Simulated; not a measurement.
Valence configurations of the rutherfordium ion Rf+ (all share [Rn]). Calculated with a radial shooting solver on a logarithmic mesh with Libxc functionals: scalar-relativistic Kohn-Sham, PBE, spin-polarised, spherical densities, finite nucleus; open shells are filled with parallel spins first (spin-orbit coupling, left out, can overturn this in heavy ions); Fermi nuclear charge, rms radius 5.95 fm (estimated from 0.836 A^(1/3) + 0.57 fm). Energies are relative to 5f14 6d1 7s2; eigenvalues in eV for spin up.

[
 {"valence": "5f14 6d1 7s2", "E (eV)": "0.000", "moment (Bohr magnetons)": "1", "e(5f)": "-25.953", "e(6d)": "-9.660", "e(7p)": "-", "e(7s)": "-12.719"},
 {"valence": "5f14 6d2 7s1", "E (eV)": "2.008", "moment (Bohr magnetons)": "3", "e(5f)": "-24.508", "e(6d)": "-9.260", "e(7p)": "-", "e(7s)": "-12.611"},
 {"valence": "5f14 6d1 7s1 7p1", "E (eV)": "5.240", "moment (Bohr magnetons)": "3", "e(5f)": "-27.756", "e(6d)": "-11.349", "e(7p)": "-7.688", "e(7s)": "-14.273"},
 {"valence": "5f14 6d2 7p1", "E (eV)": "8.237", "moment (Bohr magnetons)": "3", "e(5f)": "-26.344", "e(6d)": "-10.559", "e(7p)": "-7.337", "e(7s)": "-"},
 {"valence": "5f13.5 6d2 7s1.5", "E (eV)": "9.376", "moment (Bohr magnetons)": "3", "e(5f)": "-28.064", "e(6d)": "-10.237", "e(7p)": "-", "e(7s)": "-13.124"},
 {"valence": "5f13.5 6d0.5 7s2 7p1", "E (eV)": "12.808", "moment (Bohr magnetons)": "2", "e(5f)": "-32.342", "e(6d)": "-12.722", "e(7p)": "-8.011", "e(7s)": "-14.944"},
 {"valence": "5f13 6d2 7s2", "E (eV)": "17.950", "moment (Bohr magnetons)": "3", "e(5f)": "-31.727", "e(6d)": "-11.267", "e(7p)": "-", "e(7s)": "-13.618"},
 {"valence": "5f13.5 6d2 7p1.5", "E (eV)": "18.481", "moment (Bohr magnetons)": "4", "e(5f)": "-30.740", "e(6d)": "-12.340", "e(7p)": "-8.075", "e(7s)": "-"},
 {"valence": "5f13 6d1 7s2 7p1", "E (eV)": "22.868", "moment (Bohr magnetons)": "3", "e(5f)": "-35.286", "e(6d)": "-13.581", "e(7p)": "-8.169", "e(7s)": "-15.396"},
 {"valence": "5f12 6d1 7s2 7p2", "E (eV)": "52.866", "moment (Bohr magnetons)": "5", "e(5f)": "-44.832", "e(6d)": "-17.543", "e(7p)": "-9.653", "e(7s)": "-17.881"}
]

NIST lists [Rn] 5f14 6d1 7s2 as the ground configuration; this level of theory agrees among the configurations tried. The energies are those of spherical high-spin densities, not of single terms.

Timing: 10 timed runs behind this took 0.35 to 0.37 s of wall time each (median 0.36 s), on one thread (processor not recorded).
